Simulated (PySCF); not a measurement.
The calculation used core-valence-separated Tamm–Dancoff BHandHLYP/aug-pcX-1 (pcseg-1 on H) in PySCF, non-relativistic, gas phase, PBE0-D3(BJ)/def2-SVP geometry. No shift to experiment was applied.

Main lines of an unknown, eV (oscillator strength): C K: 284.4 (0.010), 285.1 (0.015), 285.3 (0.046), 285.6 (0.037), 285.7 (0.009); N K: 399.2 (0.010), 399.3 (0.031), 400.1 (0.030), 401.1 (0.003), 401.8 (0.004). Listed: the first five lines at most of each edge with a tenth or more of its strongest line's intensity; roots within 0.03 eV on the same or equivalent atoms are summed. Only the lowest roots were sought, and the top ones are left out.

Question: Which candidate gives them?
A. `BNCC`
B. `CB(C)N`
C. `BN(C)C`

Answer: B. 

- `CB(C)N`: C K: 284.4 (0.010), 285.1 (0.015), 285.3 (0.046), 285.6 (0.037), 285.7 (0.009); N K: 399.2 (0.010), 399.3 (0.031), 400.1 (0.030), 401.1 (0.003), 401.8 (0.004). First C line listed at 284.4 eV, hole on the sp3 carbon bound to boron; first N line listed at 399.2 eV, hole on the boron-bound nitrogen.
- `BN(C)C`: C K: 286.2 (0.024), 286.5 (0.026), 287.1 (0.062), 287.3 (0.028), 287.5 (0.049); N K: 398.8 (0.032), 401.6 (0.016), 401.8 (0.006), 402.2 (0.006). First C line listed at 286.2 eV, hole on the N-methyl carbon; first N line listed at 398.8 eV, hole on the boron-bound nitrogen.
- `BNCC`: C K: 285.3 (0.010), 286.0 (0.026), 286.1 (0.023), 286.3 (0.018), 286.9 (0.007); N K: 398.6 (0.032), 399.8 (0.020), 402.2 (0.006), 402.5 (0.009). First C line listed at 285.3 eV, hole on the methyl carbon; first N line listed at 398.6 eV, hole on the boron-bound nitrogen.

One conformer each; other structures than these candidates weren't tested.

Conformer computed: `[CH3:1][B:2]([CH3:3])[NH2:4]`: H–N4–B2–C1 180°, H–N4–B2–C1 -1°.

Time and hardware: 3 timed runs behind this (inputs of 12 atoms) took 8.3 to 14 s of wall time each, on one thread of Arm Neoverse V2 or Intel Xeon at 2.7 GHz (where recorded). Some hosts were shared, so the times are rough.
